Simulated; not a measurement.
Reactions of H4SSiTe (`S[SiH2][TeH]`).

Computed with an electronic-structure code on PBE0-D4/def2-TZVP structures; ΔE is electronic, products minus reactants. CCSD(T)/CBS is the MP2 limit (def2-TZVPP, def2-QZVPP) plus CCSD(T) − MP2 in def2-TZVPP, frozen cores. This one scheme is used for every species. Elements past krypton have def2 core potentials. For Se, Sn, Te outer-core shells are correlated without core-valence functions, which leaves a few kJ/mol of doubt a bond. Scalar relativity is left out up to krypton. One conformer a species, not always the lowest.

Problem. Order these by ΔE at CCSD(T)/CBS, lowest first. (Estimate.)
A. `S[SiH2][TeH]` + `C[SeH]` → `C[Se][SiH2]S` + H₂Te
B. `S[SiH2][TeH]` + `CCF` → `CC(F)[TeH]` + `[SiH3]S`
C. `S[SiH2][TeH]` + `BN(C)[SiH3]` → `[SiH3][TeH]` + `BN(C)[SiH2]S`
D. `S[SiH2][TeH]` + `C=C(Cl)CF` → `FC[SiH2]S` + `C=C(Cl)[TeH]`
E. `S[SiH2][TeH]` + `[CH3][AlH][CH2]F` → `FC[TeH]` + `[CH3][AlH][SiH2]S`
F. `S[SiH2][TeH]` + `O[SiH3]` → `[SiH3]O[SiH2]S` + H₂Te
G. `S[SiH2][TeH]` + `C=N` → `C=N[SiH2]S` + H₂Te
H. `S[SiH2][TeH]` + `[SeH][SnH2][SeH]` → `[SeH][SiH2][TeH]` + `[SH][SnH2][SeH]`

Solution. F (-0.57 eV), A (-0.09 eV), C (+0.01 eV), H (+0.14 eV), G (+0.25 eV), E (+0.76 eV), D (+1.02 eV), B (+1.11 eV).

Largest T1 diagnostic: 0.013, for `C=N[SiH2]S`.

Wall-clock times of runs on species here (3 to 13 atoms): PBE0-D4/def2-TZVPP single point (23 runs), 0.25 to 4.9 s each; PBE0-D4/def2-TZVP vibrational analysis (20 runs), 1.5 s to 3.8 min each. They ran on 2 to 4 threads of various AMD EPYC, Arm Neoverse and Intel Xeon processors (where recorded). Some hosts were shared, and the program was a development build.
